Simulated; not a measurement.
Reactions of `C[O][GeH]`.

Calculated with an electronic-structure code (gas phase, PBE0-D4/def2-TZVP geometries, no zero-point term in ΔE). CCSD(T)/CBS adds triple-zeta CCSD(T) − MP2 to the extrapolated MP2 energy (def2 sets, frozen cores). This one scheme is used for every species. Functionals use def2-TZVPP. For As, Ge outer-core shells are correlated without core-valence functions, which leaves a few kJ/mol of doubt a bond. Scalar relativity is left out up to krypton. One conformer a species, not always the lowest.

| reaction | MP2/CBS(def2) (kJ/mol) | CCSD/CBS(def2) (kJ/mol) | ωB97M-V (kJ/mol) | CCSD(T)/CBS(def2) (kJ/mol) |
| --- | --- | --- | --- | --- |
| `C[O][GeH]` → `[CH3][Ge][OH]` | -103 | -94 | -90 | -95 |
| `C[O][GeH]` + `CN(C)[SiH](O)O` → `C[N](C)[GeH]` + `CO[SiH](O)O` | -58 | -55 | -46 | -56 |
| `C[O][GeH]` → `O=[CH][GeH3]` | 59 | 60 | 63 | 58 |
| `C[O][GeH]` + `[SiH3]N[SiH3]` → `[SiH3][N]([SiH3])[GeH]` + CH₃OH | -1 | 4 | 10 | 2 |
| `C[O][GeH]` + `O[AsH2]` → `[OH][GeH]` + `CO[AsH2]` | -8 | -7 | -7 | -7 |
| `C[O][GeH]` + CH₃SH → `C[S][GeH]` + CH₃OH | -38 | -33 | -29 | -35 |

Largest T1 diagnostic: 0.016, for `C[O][GeH]`.

Wall-clock times of runs on species here: PBE0-D4/def2-TZVP vibrational analysis (13 runs), 7.5 s to 2.8 min each. They ran on 2 to 4 threads of various AMD EPYC, Arm Neoverse and Intel Xeon processors (where recorded). Some shared hosts; development build.
